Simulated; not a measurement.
The numbers below are computed, except where a source is named.
Charge is removed step by step from the 6s down level of the francium ion Fr2+, starting from [Xe] 4f14 5d10 6s(up 1, down 1) 6p5. Level of theory: scalar-relativistic Kohn-Sham, PBE, spin-polarised, spherical densities, point nucleus; open shells are filled with parallel spins first (spin-orbit coupling, left out, can overturn this in heavy ions) (a radial shooting solver on a logarithmic mesh with Libxc functionals).

removed (e),E - E(0) (eV),eigenvalue (eV),E minus straight line (eV)
0,0.000,-43.523,0.000
0.125,5.524,-44.903,-0.612
0.25,11.222,-46.291,-1.051
0.375,17.093,-47.688,-1.317
0.5,23.139,-49.092,-1.407
0.625,29.361,-50.503,-1.321
0.75,35.760,-51.922,-1.059
0.875,42.337,-53.348,-0.619
1,49.092,-54.781,0.000

Removing the whole electron costs 49.092 eV by Delta-SCF, against 43.523 eV from minus the eigenvalue at the starting occupation. Slater's transition state (half an electron removed) gives 49.092 eV. Integrating minus the eigenvalue over the occupation (Janak's theorem) gives 49.112 eV. In this scalar-relativistic scheme the density is built from large components alone, so the theorem holds only approximately. The mean slope of the eigenvalue, de/dn, is 11.3 eV per electron.

Run times: 9 timed runs behind this needed 0.42 to 0.46 s of wall time each (median 0.44 s), on one thread (processor not recorded).
